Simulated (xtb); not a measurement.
xtb input (GFN2-xTB):

```bash
xtb mol.xyz --gfn 2 --ohess tight --chrg 0 --uhf 0
```
mol.xyz:
```
16

O      2.14131880     1.81609212    -1.03761032
Si     1.15870142     0.88914704    -0.07522162
O      0.11311777     1.92398344     0.70563299
O      2.17597272     0.23988725     1.03794353
N      0.13260155    -0.18901294    -0.89902140
Si    -1.14754831    -0.94916995    -0.13251785
O     -1.88266741    -2.08285376    -1.06175409
O     -2.23025088     0.12982308     0.35714709
O     -0.48270513    -1.79040314     1.15143425
H      1.75826985     2.43733522    -1.64817992
H      0.38806387     2.31066431     1.55771166
H      1.87809720    -0.58603146     1.40863621
H      0.58570366    -0.63284553    -1.75988366
H     -2.65215294    -1.73062704    -1.64011340
H     -1.88036498     0.95987683     0.58637062
H     -1.02255002    -2.19966511     1.75719612
```

Output:

```
           -------------------------------------------------
          |                Calculation Setup                |
           -------------------------------------------------

molecular fragmentation (1/2 indicates fragments):
1111111121111112
# atoms in fragment 1/2:    14     2
 fragment masses (1/2) :      156.22       17.01
CMA distance (Bohr)    :   4.665
constraining FC (au)   :  0.0500

           -------------------------------------------------
          |                 G F N 2 - x T B                 |
           -------------------------------------------------

        Reference                      10.1021/acs.jctc.8b01176
      * Hamiltonian:
        H0-scaling (s, p, d)           1.850000    2.230000    2.230000
        zeta-weighting                 0.500000
      * Dispersion:
        s8                             2.700000
        a1                             0.520000
        a2                             5.000000
        s9                             5.000000
      * Repulsion:
        kExp                           1.500000    1.000000
        rExp                           1.000000
      * Coulomb:
        alpha                          2.000000
        third order                    shell-resolved
        anisotropic                    true
        a3                             3.000000
        a5                             4.000000
        cn-shift                       1.200000
        cn-exp                         4.000000
        max-rad                        5.000000

          ...................................................
          :                      SETUP                      :
          :.................................................:
          :  # basis functions                  55          :
          :  # atomic orbitals                  53          :
          :  # shells                           27          :
          :  # electrons                        56          :
          :  max. iterations                   250          :
          :  Hamiltonian                  GFN2-xTB          :
          :  restarted?                      false          :
          :  GBSA solvation                  false          :
          :  PC potential                    false          :
          :  electronic temp.          300.0000000     K    :
          :  accuracy                    1.0000000          :
          :  -> integral cutoff          0.2500000E+02      :
          :  -> integral neglect         0.1000000E-07      :
          :  -> SCF convergence          0.1000000E-05 Eh   :
          :  -> wf. convergence          0.1000000E-03 e    :
          :  Broyden damping             0.4000000          :
          :  net charge                          0          :
          :  unpaired electrons                  0          :
          ...................................................

[...]
 projected vibrational frequencies (cm⁻¹)
eigval :       -0.00    -0.00    -0.00    -0.00     0.00     0.00
eigval :       42.71    57.20   108.18   154.94   161.48   175.99
eigval :      188.27   208.46   242.45   255.95   263.95   287.42
eigval :      292.99   298.03   306.16   328.33   336.68   349.07
eigval :      441.64   485.09   720.71   777.04   821.97   829.90
eigval :      844.16   854.01   874.50   892.63   902.28   915.69
eigval :      944.20   956.49   974.10   985.44  1177.90  3531.64
eigval :     3567.82  3641.46  3663.21  3672.27  3698.50  3705.94
 reduced masses (amu)
   1: 15.86   2: 16.12   3: 19.11   4: 18.83   5: 18.80   6: 17.43   7: 15.41   8: 14.26
   9: 15.07  10: 11.01  11:  8.91  12:  8.55  13: 11.44  14:  9.15  15: 10.06  16:  8.82
  17: 14.33  18: 16.20  19:  8.70  20: 12.26  21: 14.28  22: 11.47  23: 11.96  24: 14.40
  25:  7.05  26:  2.96  27: 14.76  28: 16.14  29:  6.50  30:  7.56  31:  4.06  32:  6.14
  33:  5.21  34: 16.26  35:  7.20  36: 17.60  37: 19.62  38: 17.18  39: 16.02  40: 12.86
  41:  7.00  42:  1.87  43:  1.89  44:  1.89  45:  1.88  46:  1.88  47:  1.89  48:  1.89
 IR intensities (km·mol⁻¹)
   1:  0.09   2:  0.22   3:  0.00   4:  0.02   5:  0.02   6:  0.13   7:  3.30   8:  1.53
   9:  0.58  10: 24.17  11:  3.72  12: 39.69  13: 37.73  14: 23.60  15: 32.80  16: 58.12
  17: 46.16  18: 70.52  19: 39.64  20: 83.73  21:130.08  22: 95.39  23: 29.98  24: 86.62
  25: 71.88  26:252.71  27: 17.19  28: 93.72  29: 80.55  30:120.35  31: 91.11  32:162.20
  33:335.52  34:352.28  35:157.69  36:168.11  37:399.71  38:412.29  39:116.73  40:622.84
  41:467.04  42:  0.02  43:122.06  44: 62.89  45: 18.17  46: 21.01  47: 21.76  48: 33.64
 Raman intensities (Ä⁴*amu⁻¹)
   1:  0.00   2:  0.00   3:  0.00   4:  0.00   5:  0.00   6:  0.00   7:  0.00   8:  0.00
   9:  0.00  10:  0.00  11:  0.00  12:  0.00  13:  0.00  14:  0.00  15:  0.00  16:  0.00
  17:  0.00  18:  0.00  19:  0.00  20:  0.00  21:  0.00  22:  0.00  23:  0.00  24:  0.00
  25:  0.00  26:  0.00  27:  0.00  28:  0.00  29:  0.00  30:  0.00  31:  0.00  32:  0.00
  33:  0.00  34:  0.00  35:  0.00  36:  0.00  37:  0.00  38:  0.00  39:  0.00  40:  0.00
  41:  0.00  42:  0.00  43:  0.00  44:  0.00  45:  0.00  46:  0.00  47:  0.00  48:  0.00
 output can be read by thermo (or use thermo option).
 writing <g98.out> molden fake output.
 recommended (thermochemical) frequency scaling factor: 1.0
           -------------------------------------------------
          |             Thermodynamic Functions             |
           -------------------------------------------------

c1  symmetry found (for desy threshold:  0.10E+00) used in thermo

          ...................................................
          :                      SETUP                      :
          :.................................................:
          :  # frequencies                          42      :
          :  # imaginary freq.                       0      :
          :  linear?                             false      :
          :  only rotor calc.                    false      :
          :  symmetry                               c1      :
          :  rotational number                       1      :
          :  scaling factor                  1.0000000      :
          :  rotor cutoff                   50.0000000 cm⁻¹ :
          :  imag. cutoff                  -20.0000000 cm⁻¹ :
          :.................................................:

    mode    ω/cm⁻¹     T·S(HO)/kcal·mol⁻¹    T·S(FR)/kcal·mol⁻¹   T·S(vib)
Note: The following floating-point exceptions are signalling: IEEE_UNDERFLOW_FLAG IEEE_DENORMAL
normal termination of xtb
   ------------------------------------------------------------------------
       1     42.71    -1.52930 ( 34.74%)    -1.10302 ( 65.26%)    -1.25111
       2     57.20    -1.35702 ( 63.14%)    -1.01652 ( 36.86%)    -1.23151
       3    108.18    -0.98429 ( 95.64%)    -0.82783 (  4.36%)    -0.97746
       4    154.94    -0.77835 ( 98.93%)    -0.72142 (  1.07%)    -0.77774
       5    161.48    -0.75502 ( 99.09%)    -0.70918 (  0.91%)    -0.75460
       6    175.99    -0.70677 ( 99.35%)    -0.68370 (  0.65%)    -0.70662
       7    188.27    -0.66928 ( 99.51%)    -0.66372 (  0.49%)    -0.66925
       8    208.46    -0.61332 ( 99.67%)    -0.63355 (  0.33%)    -0.61339
       9    242.45    -0.53214 ( 99.82%)    -0.58881 (  0.18%)    -0.53224
      10    255.95    -0.50363 ( 99.85%)    -0.57276 (  0.15%)    -0.50374
      11    263.95    -0.48762 ( 99.87%)    -0.56364 (  0.13%)    -0.48772
      12    287.42    -0.44398 ( 99.91%)    -0.53842 (  0.09%)    -0.44407
      13    292.99    -0.43429 ( 99.92%)    -0.53273 (  0.08%)    -0.43438
      14    298.03    -0.42575 ( 99.92%)    -0.52768 (  0.08%)    -0.42583
   ------------------------------------------------------------------------

   temp. (K)  partition function   enthalpy   heat capacity  entropy
                                   cal/mol     cal/K/mol   cal/K/mol   J/K/mol
 298.15  VIB  0.227E+05             6913.569     41.363     41.742
         ROT  0.771E+06              888.752      2.981     29.918
         INT  0.175E+11             7802.321     44.344     71.660
         TR   0.221E+28             1481.254      4.968     41.337
         TOT                        9283.5751    49.3124   112.9969   472.7789

       T/K    H(0)-H(T)+PV         H(T)/Eh          T*S/Eh         G(T)/Eh
   ------------------------------------------------------------------------
    298.15    0.147943E-01    0.114890E+00    0.536885E-01    0.612014E-01
   ------------------------------------------------------------------------

         :::::::::::::::::::::::::::::::::::::::::::::::::::::
         ::                  THERMODYNAMIC                  ::
         :::::::::::::::::::::::::::::::::::::::::::::::::::::
         :: total free energy         -34.628242050852 Eh   ::
         ::.................................................::
         :: total energy              -34.689443442317 Eh   ::
         :: zero point energy           0.100095535300 Eh   ::
         :: G(RRHO) w/o ZPVE           -0.038894143835 Eh   ::
         :: G(RRHO) contrib.            0.061201391465 Eh   ::
         :::::::::::::::::::::::::::::::::::::::::::::::::::::

optimized geometry written to: xtbopt.xyz

           -------------------------------------------------
          | TOTAL ENERGY              -34.689443442317 Eh   |
          | TOTAL ENTHALPY            -34.574553588397 Eh   |
          | TOTAL FREE ENERGY         -34.628242050852 Eh   |
          | GRADIENT NORM               0.000435428905 Eh/α |
          | HOMO-LUMO GAP               7.808705939132 eV   |
           -------------------------------------------------

------------------------------------------------------------------------
------------------------------------------------------------------------
 total:
 SCF:
 ANC optimizer:
 analytical hessian:
```
